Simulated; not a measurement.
Saddle point of C₂H₈SSi, closed shell (C₂H₈SSi (CC[SiH2]S) → SiH₂S ([SiH2][S]) + C₂H₆ (CC); bonds formed: C2–H5; bonds broken: Si1–C2, S4–H5), PBE0-D4/def2-TZVP structure:

Si1  (-0.976, 1.141, 0.628)
C2  (0.645, -0.122, 0.249)
C3  (0.566, -0.937, -1.029)
S4  (-2.247, -0.207, 1.450)
H5  (-0.531, -0.425, 0.897)
H6  (-0.328, 2.192, 1.458)
H7  (-1.138, 1.648, -0.761)
H8  (1.227, 0.802, 0.122)
H9  (1.158, -0.647, 1.063)
H10  (-0.048, -1.828, -0.885)
H11  (0.117, -0.357, -1.838)
H12  (1.556, -1.259, -1.355)
(Å)

Energies are electronic, without zero-point energy. Barriers and step energies count from the start structure reached by relaxing down the imaginary mode; all methods use the PBE0-D4 structures, on which another method's saddle can fall below an end. Computed with an electronic-structure code (basis: def2-TZVPP, with def2-QZVPP for the basis limit); correlated methods freeze the cores. B3LYP uses VWN-RPA correlation. Extrapolation: Hartree–Fock as exp(−7.88 √X), correlation as X^−2.97.

```json
{"method": "SPW92", "barrier (kJ/mol)": "?", "step energy (kJ/mol)": "114.7"}
{"method": "PBE-D4", "barrier (kJ/mol)": "198.7", "step energy (kJ/mol)": "96.8"}
{"method": "BLYP-D4", "barrier (kJ/mol)": "215.4", "step energy (kJ/mol)": "82.6"}
{"method": "r2SCAN-D4", "barrier (kJ/mol)": "208.7", "step energy (kJ/mol)": "102.4"}
{"method": "B97M-V", "barrier (kJ/mol)": "217.0", "step energy (kJ/mol)": "93.5"}
{"method": "PBE0-D4", "barrier (kJ/mol)": "216.5", "step energy (kJ/mol)": "108.6"}
{"method": "B3LYP-D4", "barrier (kJ/mol)": "228.7", "step energy (kJ/mol)": "93.8"}
{"method": "r2SCAN0-D4", "barrier (kJ/mol)": "?", "step energy (kJ/mol)": "110.2"}
{"method": "BHLYP-D4", "barrier (kJ/mol)": "250.6", "step energy (kJ/mol)": "105.5"}
{"method": "CAM-B3LYP-D4", "barrier (kJ/mol)": "239.2", "step energy (kJ/mol)": "105.0"}
{"method": "wB97X-V", "barrier (kJ/mol)": "239.1", "step energy (kJ/mol)": "114.0"}
{"method": "wB97M-V", "barrier (kJ/mol)": "233.5", "step energy (kJ/mol)": "105.7"}
{"method": "B2PLYP", "barrier (kJ/mol)": "230.7", "step energy (kJ/mol)": "95.1"}
{"method": "PBE-QIDH", "barrier (kJ/mol)": "?", "step energy (kJ/mol)": "113.3"}
{"method": "RPA on PBE", "barrier (kJ/mol)": "237.1", "step energy (kJ/mol)": "96.9"}
{"method": "HF", "barrier (kJ/mol)": "290.5", "step energy (kJ/mol)": "102.9"}
{"method": "MP2", "barrier (kJ/mol)": "224.6", "step energy (kJ/mol)": "103.2"}
{"method": "CCSD", "barrier (kJ/mol)": "248.1", "step energy (kJ/mol)": "105.0"}
{"method": "CCSD(T)", "barrier (kJ/mol)": "236.2", "step energy (kJ/mol)": "101.5"}
```

Q: Fill in the withheld barriers. (An estimate is asked for; the value comes from the calculation.)

A: By the calculation: SPW92 183.7; PBE-QIDH 227.8; r2SCAN0-D4 221.7 kJ/mol. Each is the energy of the saddle less that of the start structure, by the same method.

For comparison, the barrier by CCSD(T) at an estimated basis limit (MP2 extrapolated from triple and quadruple zeta, plus CCSD(T) − MP2 in triple zeta) is 229.9 kJ/mol.

T1 diagnostic: at most 0.016.

Labels in which every atom is bracketed show which atoms are joined, not bond orders.

For scale, one of the runs: CCSD(T)/def2-TZVPP, 258 basis functions, launched by `dft run in.yaml --threads 4 --pin off --events-out ev --progress --plain --max-ram 9574MiB`. Hardware: 4 CPU threads of an Arm Neoverse V2, shared host. Wall time 100 s; peak host memory 5.6 GiB.
